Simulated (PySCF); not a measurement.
Isomers of C7H13OPSi, mass 172.047 u with the commonest isotopes. Theory: PBE0/pcSseg-1 in PySCF (dipole) on a GFN2-xTB geometry, gas phase. One conformer each, none proved a minimum here; rigid rotors.

Question: Order these by out-of-plane moment Σ m c² = (Ia + Ib − Ic)/2, smallest first.
A. `[CH3:1][O:2]/[C:3]([SiH3:4])=[P:5]/[C:6]1=[CH:7][CH2:8][CH2:9][CH2:10]1` with C1–O2–C3–Si4 -179°, C3–P5–C6–C7 -58°, C6–C7–C8–C9 -11°, C7–C8–C9–C10 18°, C8–C9–C10–C6 -20°, P5–C6–C10–C9 -173°
B. `[O:1]=[P@@:2]1([CH:3]2[CH2:4][CH2:5]2)[CH:6]=[C:7]([SiH3:8])[CH2:9][CH2:10]1` with O1–P2–C3–C4 31°, P2–C3–C4–C5 -106°, O1–P2–C6–C7 133°, C6–C7–C9–C10 -17°, C7–C9–C10–P2 23°
C. `[CH2:1]=[CH:2][O:3]/[CH:4]=[CH:5]\[C:6](=[CH2:7])[Si@H:8]([CH3:9])[PH2:10]` with C1–C2–O3–C4 -176°, C2–O3–C4–C5 176°, C4–C5–C6–C7 -178°, C5–C6–Si8–C9 -178°, C6–Si8–P10–H -26° and -119°

Answer: A (50.53 u·Å²), C (95.03 u·Å²), B (103.72 u·Å²).

Question: Order these by rotational constant C, largest first.
A. `[CH3:1][O:2]/[C:3]([SiH3:4])=[P:5]/[C:6]1=[CH:7][CH2:8][CH2:9][CH2:10]1` with C1–O2–C3–Si4 -179°, C3–P5–C6–C7 -58°, C6–C7–C8–C9 -11°, C7–C8–C9–C10 18°, C8–C9–C10–C6 -20°, P5–C6–C10–C9 -173°
B. `[CH2:1]=[CH:2][O:3]/[CH:4]=[CH:5]\[C:6](=[CH2:7])[Si@H:8]([CH3:9])[PH2:10]` with C1–C2–O3–C4 -176°, C2–O3–C4–C5 176°, C4–C5–C6–C7 -178°, C5–C6–Si8–C9 -178°, C6–Si8–P10–H -26° and -119°
C. `[O:1]=[P@@:2]1([CH:3]2[CH2:4][CH2:5]2)[CH:6]=[C:7]([SiH3:8])[CH2:9][CH2:10]1` with O1–P2–C3–C4 31°, P2–C3–C4–C5 -106°, O1–P2–C6–C7 133°, C6–C7–C9–C10 -17°, C7–C9–C10–P2 23°

Answer: B (551.7 MHz), C (520.3 MHz), A (491.8 MHz).

Question: Order these by rotational constant A, largest first.
A. `[CH3:1][O:2]/[C:3]([SiH3:4])=[P:5]/[C:6]1=[CH:7][CH2:8][CH2:9][CH2:10]1` with C1–O2–C3–Si4 -179°, C3–P5–C6–C7 -58°, C6–C7–C8–C9 -11°, C7–C8–C9–C10 18°, C8–C9–C10–C6 -20°, P5–C6–C10–C9 -173°
B. `[O:1]=[P@@:2]1([CH:3]2[CH2:4][CH2:5]2)[CH:6]=[C:7]([SiH3:8])[CH2:9][CH2:10]1` with O1–P2–C3–C4 31°, P2–C3–C4–C5 -106°, O1–P2–C6–C7 133°, C6–C7–C9–C10 -17°, C7–C9–C10–P2 23°
C. `[CH2:1]=[CH:2][O:3]/[CH:4]=[CH:5]\[C:6](=[CH2:7])[Si@H:8]([CH3:9])[PH2:10]` with C1–C2–O3–C4 -176°, C2–O3–C4–C5 176°, C4–C5–C6–C7 -178°, C5–C6–Si8–C9 -178°, C6–Si8–P10–H -26° and -119°

Answer: B (2048 MHz), A (1789 MHz), C (1197 MHz).

```csv
SMILES,point group,Ia (u·Å²),Ib (u·Å²),Ic (u·Å²),κ,μa (D),μb (D),μc (D)
CO/C([SiH3])=P/C1=CCCC1,C1,282.55,846.21,1027.70,-0.84,0.39,0.06,0.12
O=[P@@]1(C2CC2)C=C([SiH3])CC1,C1,246.79,931.90,971.25,-0.97,1.86,1.40,3.32
C=CO/C=C\C(=C)[Si@H](C)P,C1,422.11,683.93,915.98,-0.42,1.86,2.01,0.22
```

Cost: 3 timed runs behind this (PBE0/pcSseg-1 NMR shielding; inputs of 23 atoms) took 63 s to 3 min of wall time each, on one thread of Arm Neoverse N1 or Arm Neoverse V1 (where recorded). Some hosts were shared, so the times are rough.
